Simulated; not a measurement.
Born–Oppenheimer molecular dynamics of CH2FOSi (6 atoms, charge 0, multiplicity 2). It starts from a relaxed structure.

Computed with UHF/STO-3G.

```yaml
ensemble: NVT, Nosé–Hoover chain
time_step: 0.5 fs
steps_asked: 166
set_temperature: 500 K
thermostat: time constant 300 fs, chain length 1
masses: H 2.014 u
seed: 808154
```

First frame:

```xyz
6
Properties=species:S:1:pos:R:3
C -0.482 0.923 -0.924
Si -0.375 -0.441 0.258
O 1.183 -0.629 0.859
F -0.635 -1.851 -0.491
H -1.136 1.788 -1.006
H 1.445 0.210 1.304
```

Q: What does the run give?

A: The run went to its last step.

```yaml
steps_done: 166
time_covered: 83 fs
mean_temperature_over_the_second_half: 228 K
spread_of_the_potential_energy_over_the_second_half: 4.1 meV per atom
mean_potential_energy_of_the_second_half_above_the_start: 23.9 meV per atom
```

The conserved energy stayed within 0.12 meV per atom of its start (net change 0.096 meV per atom), so the integration is sound. The mean temperature of the second half is 54 % below the set value. A run of 0.083 ps of so small a system gives no equilibrium averages. Limits of this set-up: minimal basis.

Q: What happens to the structure?

A: The same pairs are bonded in the first frame and the last. Pairs count as bonded within 1.25 times the sum of covalent radii (0.12 Å more for H–H). Another seed would give other details.

Q: How do temperature and energy run in time?

A: 
```tsv
time (fs)	T (K)	potential energy less start (eV)	conserved less start (meV/atom)
0.0	500	0.000	0.00
2.5	407	0.049	0.10
5.0	380	0.062	0.03
7.5	272	0.118	0.08
10.0	201	0.155	0.10
12.5	245	0.132	0.03
15.0	221	0.145	0.11
17.5	311	0.098	0.03
20.0	324	0.092	0.06
22.5	308	0.100	0.09
25.0	345	0.081	0.03
27.5	272	0.119	0.10
30.0	268	0.121	0.05
32.5	217	0.147	0.06
35.0	156	0.179	0.10
37.5	199	0.157	0.02
40.0	131	0.192	0.12
42.5	206	0.153	0.03
45.0	221	0.146	0.07
47.5	237	0.138	0.09
50.0	315	0.097	0.02
52.5	263	0.125	0.10
55.0	262	0.125	0.04
57.5	193	0.161	0.07
60.0	146	0.186	0.09
62.5	191	0.162	0.03
65.0	151	0.184	0.10
67.5	204	0.156	0.05
70.0	216	0.150	0.06
72.5	202	0.158	0.10
75.0	280	0.117	0.02
77.5	237	0.140	0.12
80.0	303	0.106	0.02
82.5	256	0.131	0.07
```

Time of the run: 63 s on 1 thread of Arm Neoverse V1, with other jobs on the host, peak memory 0.077 GiB.
